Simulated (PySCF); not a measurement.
Worked example: oscillator strength and radiative lifetime

In(H)2(Cl)(NH3) (ClH₅InN), SMILES N.[Cl][InH2] (of its parts, which are bonded in the computed structure), neutral, multiplicity 1.

The structure is a stationary point at B3LYP-D3(BJ)/def2-SVP. The def2 effective core potentials stand for the cores of In; spin–orbit coupling is left out.

TDDFT-M06-2X/def2-SVPD (PySCF 2.14.0) puts the first singlet state with f over 0.02 at 7.17 eV (vertical), with the transition dipole (-0.543, -0.216, 0.000) in atomic units.

Question: Find the oscillator strength, the wavelength and the radiative lifetime that this transition would have in vacuum if emission retraced absorption.

Answer: 
|μ|² = 0.3415 au, so |μ| = 1.49 D. ΔE = 7.17/27.211 = 0.2635 hartree. f = (2/3) ΔE |μ|² = 0.060 (the program prints 0.060).
λ = 1239.84/7.17 = 173 nm; ν = 57830 cm⁻¹.
Einstein's coefficient A = 0.6670 ν² f s⁻¹ (ν in cm⁻¹) = 1.3e8 s⁻¹, so τ = 1/A = 7.5 ns. This state is S5; the lower singlets have f = 0.019, 0.006, 0.009, 0.015. The figure is the radiative limit of this one transition; relaxation, internal conversion, crossing to triplets and a medium change what is measured.
